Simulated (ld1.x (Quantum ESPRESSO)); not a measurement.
**Logarithmic derivatives: uranium (U), PAW**

- Element: U
- Generator: ld1.x (Quantum ESPRESSO) 7.5
- Type: PAW
- Functional: PBEsol
- Relativity: fully relativistic
- Frozen core: [Xe] 4f14 5d10
- Valence charge: 14
- Reference configuration: 5f3 6s2 6p6 6d1 7s2 7p0
- Partial waves: 6s (bound): rcut 1.85, rcutus 2.15 bohr; 7s (bound): rcut 1.85, rcutus 2.15 bohr; 6p (bound): rcut 2.60, rcutus 3.30 bohr; 7p (bound, empty): rcut 2.60, rcutus 3.30 bohr; 6d (bound): rcut 3.25, rcutus 4.55 bohr; 6d channel at 2.05 Ry: rcut 3.25, rcutus 4.55 bohr; 5f (bound): rcut 0.85, rcutus 1.15 bohr; 5f channel at 2.05 Ry: rcut 0.85, rcutus 1.15 bohr
- Local potential: all-electron potential smoothed inside 2.40 bohr (lloc = -1)
- Core correction: Bessel-smoothed model core, default radius (core density twice the valence density)
- Augmentation charge: BESSEL, radius 0.90 bohr

Open shells are filled in proportion to 2j + 1 (rel_dist='average').

The phase is arctan(r·u′/u) with u = r·R(r), unwrapped; energies in Ry, scanned from -6 to 5 Ry. A pole is an energy at which the radial function vanishes at the test radius. The pseudo phase is shifted by a multiple of π to meet the all-electron one at the reference energy, and phase errors are pseudo minus all-electron; the curves can meet again beyond the range given. Levels narrower than the energy grid can be missing from the lists of poles.

| channel | radius (bohr) | reference energy (Ry) | poles, all-electron | poles, pseudo | unbroken range about the reference energy with phases within 0.05 rad | phase error 1 Ry above the reference energy (rad) |
| --- | --- | --- | --- | --- | --- | --- |
| s | 4.94 | -0.31 | -0.01, 2.34 | -0.01, 2.18, 3.95 | below 0.9 | -0.009 |
| p1/2 | 4.94 | -0.12 | 0.43, 2.92 | 0.42, 2.43 | below 1.1 | -0.015 |
| d3/2 | 4.94 | -0.20 | -0.09, 1.66, 4.58 | -0.09, 1.66, 4.21 | below 0.6 | -0.030 |
| d5/2 | 4.94 | -0.16 | -0.03, 1.74, 4.69 | -0.03, 1.74, 4.22 | below 0.6 | -0.047 |

The ghost test of this file was not conclusive.

Phases in the p1/2 channel:

| E (Ry) | all-electron | pseudo |
| --- | --- | --- |
| -6.00 | 1.486 | 1.486 |
| -5.74 | 1.484 | 1.484 |
| -5.48 | 1.482 | 1.482 |
| -5.22 | 1.480 | 1.480 |
| -4.96 | 1.477 | 1.477 |
| -4.70 | 1.475 | 1.475 |
| -4.44 | 1.472 | 1.472 |
| -4.18 | 1.468 | 1.468 |
| -3.92 | 1.465 | 1.465 |
| -3.66 | 1.461 | 1.461 |
| -3.40 | 1.456 | 1.456 |
| -3.14 | 1.451 | 1.451 |
| -2.88 | 1.445 | 1.445 |
| -2.62 | 1.438 | 1.438 |
| -2.36 | 1.429 | 1.429 |
| -2.10 | 1.423 | 1.423 |
| -1.84 | 1.409 | 1.409 |
| -1.58 | 1.393 | 1.393 |
| -1.32 | 1.372 | 1.372 |
| -1.06 | 1.340 | 1.340 |
| -0.80 | 1.288 | 1.287 |
| -0.54 | 1.175 | 1.175 |
| -0.28 | 0.756 | 0.755 |
| -0.02 | -1.008 | -1.009 |
| 0.24 | -1.465 | -1.466 |
| 0.50 | -1.599 | -1.602 |
| 0.76 | -1.687 | -1.696 |
| 1.02 | -1.795 | -1.824 |
| 1.28 | -2.037 | -2.230 |
| 1.54 | -3.281 | -4.046 |
| 1.80 | -4.334 | -4.505 |
| 2.06 | -4.538 | -4.626 |
| 2.32 | -4.620 | -4.691 |
| 2.58 | -4.668 | -4.741 |
| 2.84 | -4.703 | -4.794 |
| 3.10 | -4.732 | -4.880 |
| 3.36 | -4.761 | -5.144 |
| 3.62 | -4.795 | -7.060 |
| 3.88 | -4.841 | -7.627 |
| 4.14 | -4.925 | -7.738 |
| 4.40 | -5.161 | -7.789 |
| 4.66 | -6.610 | -7.820 |
| 4.92 | -7.519 | -7.844 |

The calculation behind this took 2.7 s (wall time) on one thread (processor not recorded).
